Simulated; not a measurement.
Problem. Neutral uranium: order these configurations by energy. All-electron calculation, Dirac Kohn-Sham, relativistic LDA (MacDonald-Vosko exchange, VWN5 correlation), spin-unpolarised, spherical densities, finite nucleus; Fermi nuclear charge, rms radius of each element as measured or else 0.836 A^(1/3) + 0.57 fm. Program: a radial shooting solver on a logarithmic mesh with Libxc functionals. Sub-shells are occupied by j as written (lower j first in brackets). [Rn] 5f(5/2: 2, 7/2: 0) 6d(3/2: 1, 5/2: 0) 7s2 7p(1/2: 1, 3/2: 0); [Rn] 5f(5/2: 2, 7/2: 0) 6d(3/2: 2, 5/2: 0) 7s2; [Rn] 5f(5/2: 3, 7/2: 0) 6d(3/2: 1, 5/2: 0) 7s2; [Rn] 5f(5/2: 3, 7/2: 0) 7s2 7p(1/2: 1, 3/2: 0); [Rn] 5f(5/2: 4, 7/2: 0) 6d(3/2: 1, 5/2: 0) 7s1; [Rn] 5f(5/2: 4, 7/2: 0) 7s1 7p(1/2: 1, 3/2: 0); [Rn] 5f(5/2: 4, 7/2: 0) 7s2.

Solution. From the lowest, in eV above it: [Rn] 5f(5/2: 4, 7/2: 0) 7s2 0.000; [Rn] 5f(5/2: 3, 7/2: 0) 6d(3/2: 1, 5/2: 0) 7s2 0.034; [Rn] 5f(5/2: 3, 7/2: 0) 7s2 7p(1/2: 1, 3/2: 0) 1.438; [Rn] 5f(5/2: 4, 7/2: 0) 6d(3/2: 1, 5/2: 0) 7s1 2.033; [Rn] 5f(5/2: 2, 7/2: 0) 6d(3/2: 2, 5/2: 0) 7s2 2.103; [Rn] 5f(5/2: 4, 7/2: 0) 7s1 7p(1/2: 1, 3/2: 0) 2.503; [Rn] 5f(5/2: 2, 7/2: 0) 6d(3/2: 1, 5/2: 0) 7s2 7p(1/2: 1, 3/2: 0) 4.203.

Timing: 7 timed runs behind this needed 0.21 to 4 s of wall time each (median 0.23 s), on one thread (processor not recorded).
